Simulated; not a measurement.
Reactions of BH₃O₂Te (`OB(O)[TeH]`).

Isolated molecules relaxed with PBE0-D4/def2-TZVP; ΔE leaves out vibrations. CBS: MP2 limit from def2 TZ/QZ plus the TZ coupled-cluster correction, frozen cores. This one scheme is used for every species, atoms too. Functionals use def2-TZVPP. B3LYP here is the variant with VWN-RPA as its local correlation; programs differ in this. No spin–orbit coupling; open shells (•) take unrestricted orbitals. Elements past krypton have def2 core potentials. For I, Te outer-core shells are correlated without core-valence functions, so the limit isn't a true one: a few kJ/mol of doubt a bond, and 10 to 20 or more in all where bonds break to atoms. One conformer a species, not always the lowest.

| reaction | B3LYP-D4 (kJ/mol) | r2SCAN-D4 (kJ/mol) | B2PLYP (kJ/mol) | MP2/CBS(def2) (kJ/mol) |
| --- | --- | --- | --- | --- |
| `OB(O)[TeH]` + CH₃SH → `SC[TeH]` + `OBO` | 65 | 75 | 67 | 65 |
| `OB(O)[TeH]` + H₂ → `OB[TeH]` + H₂O | 100 | 106 | 98 | 100 |
| `OB(O)[TeH]` + `[CH3][Al]([CH3])[OH]` → `[CH3][Al]([CH3])[O]B(O)O` + H₂Te | -105 | -99 | -103 | -87 |
| `OB(O)[TeH]` + `CC(C)[TeH]` → `CC(C)[Te]B(O)O` + H₂Te | -9 | -8 | -7 | -9 |
| `OB(O)[TeH]` → H• + `OB(O)[Te]`• | 302 | 299 | 297 | 306 |
| `OB(O)[TeH]` + `N[SiH3]` → `N[SiH2][TeH]` + `OBO` | -41 | -38 | -39 | -41 |
| `OB(O)[TeH]` + H₂ → H₂Te + `OBO` | 6 | 15 | 2 | 24 |
| `OB(O)[TeH]` + `CI` → `[TeH]CI` + `OBO` | 72 | 82 | 73 | 69 |
| `OB(O)[TeH]` + NH₃ → `NB(O)[TeH]` + H₂O | 22 | 27 | 24 | 17 |
| `OB(O)[TeH]` + `C[SiH2]O` → `C[SiH2]OB(O)O` + H₂Te | -105 | -98 | -102 | -87 |

**Question.** Give the CCSD(T)/CBS values in the same order. (Best estimate.)

**Answer.** The calculation gave: 65, 95, -97, -9, 313, -40, 12, 71, 19, -97 kJ/mol.

Largest T1 diagnostic: 0.013, for `OB[TeH]`.

Wall times of runs on species here (2 to 16 atoms): PBE0-D4/def2-TZVPP single point (21 runs), 0.05 to 6.5 s each on 2 to 4 threads, plus one NVIDIA H100 GPU for 3 of the runs; PBE0-D4/def2-TZVP vibrational analysis (18 runs), 0.15 s to 4.7 min each on 2 to 4 threads, plus one NVIDIA H100 GPU for one of the runs. They ran on various AMD EPYC, Arm Neoverse and Intel Xeon processors (where recorded). Some hosts and some GPUs were shared, and the program was a development build.
